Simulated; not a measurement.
Computed with an electronic-structure code on PBE0-D4/def2-TZVP structures; ΔE is electronic, products minus reactants. CCSD(T)/CBS is the MP2 limit (def2-TZVPP, def2-QZVPP) plus CCSD(T) − MP2 in def2-TZVPP, frozen cores. This one scheme is used for every species. DFT in def2-TZVPP. B3LYP here is the variant with VWN-RPA as its local correlation; programs differ in this. Scalar relativity is left out up to krypton. Each species was taken in one conformer, which may not be the lowest.

Reaction (substitution at a C–Zn bond): `B[CH2][Zn][CH3]` + H₂S → `BCS` + `[CH3][ZnH]`

```
             level  ΔE (kJ/mol)  difference from CCSD(T)/CBS
            PBE-D4         95.1                         -4.9
         r2SCAN-D4         97.2                         -2.8
           PBE0-D4         94.0                         -6.0
          B3LYP-D4         90.8                         -9.2
           ωB97X-V         87.4                        -12.6
           ωB97M-V         92.4                         -7.6
            B2PLYP         96.1                         -3.9
               PBE         95.6                         -4.4
            r2SCAN         97.1                         -2.9
              PBE0         94.3                         -5.7
             B3LYP         91.9                         -8.1
     HF/def2-TZVPP         77.1                        -22.9
    MP2/def2-TZVPP        105.8                          5.8
SCS-MP2/def2-TZVPP         98.6                         -1.4
   CCSD/def2-TZVPP         97.5                         -2.5
CCSD(T)/def2-TZVPP        101.1                          1.1
     HF/def2-QZVPP         77.4                        -22.6
    MP2/def2-QZVPP        105.2                          5.2
SCS-MP2/def2-QZVPP         97.9                         -2.1
      HF/CBS(def2)         77.4                        -22.6
     MP2/CBS(def2)        104.7                          4.7
    CCSD/CBS(def2)         96.4                         -3.6
       CCSD(T)/CBS        100.0                            0
```

Largest T1 diagnostic among the species: 0.014.

In def2-TZVPP, CCSD(T) changes the Hartree–Fock value by +23.9 kJ/mol (the triples alone add +3.5 kJ/mol) and MP2 changes it by +28.6 kJ/mol.

CCSD(T)/CBS has its own doubt, a few kJ/mol, so smaller differences from it don't rank the levels.

Wall times of runs on species here (3 to 11 atoms): PBE-D4/def2-TZVPP single point (4 runs), 0.2 to 2.5 s each on 2 to 4 threads; B3LYP-D4/def2-TZVPP single point (4 runs), 0.25 to 5.5 s each on 2 to 4 threads; B97M-V/def2-TZVPP single point (3 runs), 0.55 to 8 s each on 2 to 4 threads; CCSD(T)/def2-QZVPP single point, 8 s on 2 threads; MP2/def2-QZVPP single point, 12 s on 2 threads; PBE0-D4/def2-TZVP vibrational analysis (3 runs), 2.9 to 62 s each on 2 to 4 threads. They ran on various Arm Neoverse and Intel Xeon processors (where recorded). Some hosts were shared, so the times are rough. The program was a development build.
